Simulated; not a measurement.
Correlation energies from several functionals, in hartree. Species: Be2+ [He]; Xe [Xe]; Sr+ [Kr] 5s1; Mo [Kr] 4d5 5s1. Calculated with a radial shooting solver on a logarithmic mesh with Libxc functionals: non-relativistic Kohn-Sham, r2SCAN, spin-polarised, spherical densities, point nucleus; meta-GGA in the generalised Kohn-Sham scheme. Every spin shell is full or empty, so the densities are truly spherical. Functionals are evaluated on that one density, not self-consistently.

| functional | Be2+ | Xe | Sr+ | Mo |
|---|---|---|---|---|
| PW92 | -0.15029 | -5.1786 | -3.4026 | -3.8160 |
| VWN5 | -0.15108 | -5.2005 | -3.4180 | -3.8336 |
| PZ | -0.14956 | -5.1792 | -3.4006 | -3.8086 |
| Wigner | -0.10426 | -2.8819 | -1.9386 | -2.0735 |
| PBEsol | -0.058389 | -3.2967 | -2.0860 | -2.3706 |
| AM05 | -0.13098 | -4.8293 | -3.1477 | -3.5438 |
| OP (B88) | -0.065918 | -2.6663 | -1.7456 | -1.9306 |
| TPSS | -0.046776 | -2.9207 | -1.8280 | -2.0800 |
| SCAN | -0.041543 | -2.9039 | -1.8247 | -2.0859 |
| r2SCAN | -0.041543 | -2.9218 | -1.8399 | -2.1029 |
| Tao-Mo | -0.031754 | -2.8200 | -1.7473 | -2.0002 |

Run times: 4 timed runs behind this took 0.12 to 0.3 s of wall time each, on one thread (processor not recorded).
